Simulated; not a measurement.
Reactions of CH$_{6}$AlFSi, SMILES `F[CH]([AlH2])[SiH3]`.

Computed with an electronic-structure code on PBE0-D4/def2-TZVP structures; ΔE is electronic, products minus reactants. CCSD(T)/CBS is the MP2 limit (def2-TZVPP, def2-QZVPP) plus CCSD(T) − MP2 in def2-TZVPP, frozen cores. This one scheme is used for every species. Functionals use def2-TZVPP. def2 core potentials past Kr. For Ga, In outer-core shells are correlated without core-valence functions, which leaves a few kJ/mol of doubt a bond. Scalar relativity is left out up to krypton. Each species was taken in one conformer, which may not be the lowest. Close contacts that the SMILES don't draw, and that count in the energies: S···Al 2.54 Å in `[AlH2][O]CS`.

```tsv
reaction	MP2/CBS(def2) (kcal/mol)	ωB97X-V (kcal/mol)	CCSD(T)/CBS(def2) (kcal/mol)
`F[CH]([AlH2])[SiH3]` + `CC` → `CC[CH](F)[AlH2]` + SiH₄	5.7	5.1	5.5
`F[CH]([AlH2])[SiH3]` + `CC(=N)Cl` → `C/C(Cl)=N\[SiH3]` + `F[CH2][AlH2]`	-10.5	-8.9	-9.0
`F[CH]([AlH2])[SiH3]` + `CB(C)N` → `CB(C)N[SiH3]` + `F[CH2][AlH2]`	-11.8	-10.6	-11.1
`F[CH]([AlH2])[SiH3]` + `[OH][In]([F])[SH]` → `[F][AlH][CH](F)[SiH3]` + `[OH][InH][SH]`	-34.0	-32.5	-33.3
`F[CH]([AlH2])[SiH3]` + `N=C(N)[SiH3]` → `N=[C]([AlH2])[SiH3]` + `NC(F)[SiH3]`	6.8	6.9	5.7
`F[CH]([AlH2])[SiH3]` + `CCNC` → `CC[N](C)[AlH2]` + `FC[SiH3]`	-25.8	-24.0	-24.8
`F[CH]([AlH2])[SiH3]` + `[GaH3]` → `F[CH]([SiH3])[GaH2]` + `[AlH3]`	-0.1	1.5	0.2
`F[CH]([AlH2])[SiH3]` + NH₃ → `NC(F)[SiH3]` + `[AlH3]`	7.3	4.6	6.9
`F[CH]([AlH2])[SiH3]` + `[NH2][Al]([NH2])[F]` → `[NH2][Al]([F])[NH][SiH3]` + `F[CH2][AlH2]`	-15.9	-15.1	-15.3
`F[CH]([AlH2])[SiH3]` + `OCS` → `[AlH2][O]CS` + `FC[SiH3]`	-43.2	-42.0	-42.0
```

Largest T1 diagnostic: 0.016, for `[OH][In]([F])[SH]`.

Wall-clock times of runs on species here (4 to 15 atoms): PBE0-D4/def2-TZVPP single point (26 runs), 0.35 to 6.5 s each; PBE0-D4/def2-TZVP vibrational analysis (21 runs), 6 s to 4.8 min each. They ran on 2 to 4 threads of various AMD EPYC, Arm Neoverse and Intel Xeon processors (where recorded). Some hosts were shared, and the program was a development build.
